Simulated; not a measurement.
Reactions of GeH₆O₂Si (`O[SiH](O)[GeH3]`).

Program: an electronic-structure code. Geometries: PBE0-D4/def2-TZVP. ΔE: electronic, gas phase. CCSD(T)/CBS adds triple-zeta CCSD(T) − MP2 to the extrapolated MP2 energy (def2 sets, frozen cores). This one scheme is used for every species. Functionals use def2-TZVPP. For Ga, Ge outer-core shells are correlated without core-valence functions, which leaves a few kJ/mol of doubt a bond. Scalar relativity is left out up to krypton. One conformer a species, not always the lowest. Close contacts that the SMILES don't draw, and that count in the energies: Ga···O 2.24 Å in `O[SiH]([GeH3])[CH2][GaH2]`.

```csv
reaction,PBE0-D4 (kcal/mol),MP2/CBS(def2) (kcal/mol),CCSD(T)/CBS(def2) (kcal/mol)
`O[SiH](O)[GeH3]` → `O[SiH2][O][GeH3]`,-4.8,-8.9,-8.0
`O[SiH](O)[GeH3]` + HCl → `O[SiH](Cl)[GeH3]` + H₂O,-2.7,-2.9,-1.8
`O[SiH](O)[GeH3]` → `[OH][GeH2][O][SiH3]`,11.8,7.9,8.8
`O[SiH](O)[GeH3]` + `O[CH2][GaH2]` → `O[SiH]([GeH3])[CH2][GaH2]` + `OO`,64.0,70.2,67.1
`O[SiH](O)[GeH3]` + H₂S → `O[SiH](S)[GeH3]` + H₂O,7.1,7.6,8.5
```

Largest T1 diagnostic: 0.013, for `O[SiH]([GeH3])[CH2][GaH2]`.

Wall-clock times of runs on species here: PBE0-D4/def2-TZVP vibrational analysis (8 runs), 0.8 s to 2.7 min each. They ran on 2 to 4 threads of various AMD EPYC, Arm Neoverse and Intel Xeon processors (where recorded), plus one NVIDIA H100 GPU for one of the runs. Some shared hosts and GPUs; development build.
